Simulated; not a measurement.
Results of a calculation; reference values are marked as such.
U V, 88 electrons, occupied as [Rn] 5f2. Level of theory: non-relativistic Kohn-Sham, r2SCAN, spin-polarised, spherical densities, point nucleus; open shells are filled with parallel spins first (spin-orbit coupling, left out, can overturn this in heavy ions); meta-GGA in the generalised Kohn-Sham scheme; relativity is left out, which matters for an element this heavy (a radial shooting solver on a logarithmic mesh with Libxc functionals).

Unscreened Slater integrals over Kohn-Sham orbitals (eV). They are taken over the spin-up orbitals.

| integral | value |
|---|---|
| F0(5f,5f) | 20.287 |
| F2(5f,5f) | 10.261 |
| F4(5f,5f) | 6.7420 |
| F6(5f,5f) | 4.9624 |
| F0(5f,6p) | 15.631 |
| F2(5f,6p) | 6.7851 |
| G2(5f,6p) | 3.9776 |
| G4(5f,6p) | 3.0512 |
| F0(5f,6s) | 16.677 |
| G3(5f,6s) | 4.2240 |
| F0(5f,5d) | 23.208 |
| F2(5f,5d) | 11.317 |
| F4(5f,5d) | 7.3660 |
| G1(5f,5d) | 13.630 |
| G3(5f,5d) | 8.4568 |
| G5(5f,5d) | 6.0449 |
| F0(6p,6p) | 13.695 |
| F2(6p,6p) | 7.5821 |
| F0(6p,6s) | 14.278 |
| G1(6p,6s) | 9.9048 |
| F0(6p,5d) | 16.654 |
| F2(6p,5d) | 5.4815 |
| G1(6p,5d) | 1.4579 |
| G3(6p,5d) | 1.4592 |
| F0(6s,6s) | 14.975 |
| F0(6s,5d) | 17.950 |
| G2(6s,5d) | 2.0213 |
| F0(5d,5d) | 27.915 |
| F2(5d,5d) | 14.867 |
| F4(5d,5d) | 10.150 |

Derived for the open shells (J is the average intra-shell exchange parameter used in DFT+U). 5f: F4/F2 = 0.657, F6/F2 = 0.484, J = (286 F2 + 195 F4 + 250 F6)/6435 = 0.8532 eV.

Run time: the calculation behind this took 0.21 s on one thread (processor not recorded).
